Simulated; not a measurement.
`C[O][GeH]([F])[Cl]` + `O[SiH3]` → `[F][GeH]([Cl])[O][SiH3]` + CH₃OH at 298.15 K and 1 bar (ligand exchange at a Ge–O bond).

Gas-phase electronic energies from the program, PBE0-D4/def2-TZVP geometries. CCSD(T)/CBS is the MP2 limit (def2-TZVPP, def2-QZVPP) plus CCSD(T) − MP2 in def2-TZVPP, frozen cores. This one scheme is used for every species. For Ge outer-core shells are correlated without core-valence functions, which leaves a few kJ/mol of doubt a bond. Scalar relativity is left out up to krypton. Each species was taken in one conformer, which may not be the lowest.

```tsv
species	CCSD(T)/CBS energy (Eh)	H − E (kJ/mol)	S (J/(mol·K))
`C[O][GeH]([F])[Cl]`	-2751.40462	163.5	367.7
`O[SiH3]`	-366.69042	113.5	257.8
`[F][GeH]([Cl])[O][SiH3]`	-3002.48481	133.0	397.6
CH₃OH	-115.61712	146.2	238.2
```

H − E and S are ideal-gas, rigid-rotor, harmonic terms from PBE0-D4/def2-TZVP, for one conformer and one mirror image of each species. 1 Eh = 2625.50 kJ/mol, R = 8.31446 J/(mol·K).

Question: By hand: ΔE, ΔH, ΔS and ΔG.

Answer: ΔE = (-3002.48481) + (-115.61712) − (-2751.40462) − (-366.69042) = -0.00689 Eh = -18.1 kJ/mol. Δ(H − E) = 133.0 + 146.2 − 163.5 − 113.5 = 2.2, so ΔH = -15.9 kJ/mol. ΔS = 397.6 + 238.2 − 367.7 − 257.8 = 10.3 J/(mol·K). ΔG = -15.9 − 298.15 × (10.3)/1000 = -19.0 kJ/mol.

Question: By hand: the equilibrium constant, and the temperature at which ΔG would vanish if ΔH and ΔS stayed fixed.

Answer: log₁₀ K = −ΔG/(RT ln 10) = 3.3. ΔH and −TΔS have one sign here, so there is no such temperature.

The number of gas molecules stays the same, so ΔS is small and ΔH decides. A doubt of 5 kJ/mol in ΔE shifts log₁₀ K by 0.9 here. Other conformers and mirror images would add mixing entropy, several J/(mol·K) or more a flexible species. Modes under 60 cm⁻¹, often nearly free rotors, make the harmonic entropy too high. These are equilibria of isolated gas molecules and say nothing of rates. Largest T1 diagnostic: 0.012 (customary marks: 0.02 for closed shells, 0.045 for open ones).

ΔS is within the doubt of such terms, so its sign, and with it that verdict, could turn.

Wall times of runs on species here (6 to 9 atoms): PBE0-D4/def2-TZVPP single point (4 runs), 1 to 4.5 s each on 2 to 4 threads; PBE0-D4/def2-TZVP relaxation (3 runs), 6 to 32 s each on 2 to 4 threads; MP2/def2-QZVPP single point (3 runs), 4.3 to 24 s each on 2 to 4 threads; CCSD(T)/def2-QZVPP single point, 87 s on 2 threads; PBE0-D4/def2-TZVP vibrational analysis (4 runs), 22 s to 2.7 min each on 2 to 4 threads; CCSD(T)/def2-TZVPP single point (4 runs), 5.5 s to 4.2 min each on 2 to 4 threads. The processor was Arm Neoverse V1 (where recorded). Some hosts were shared with other jobs. The program was a development build.
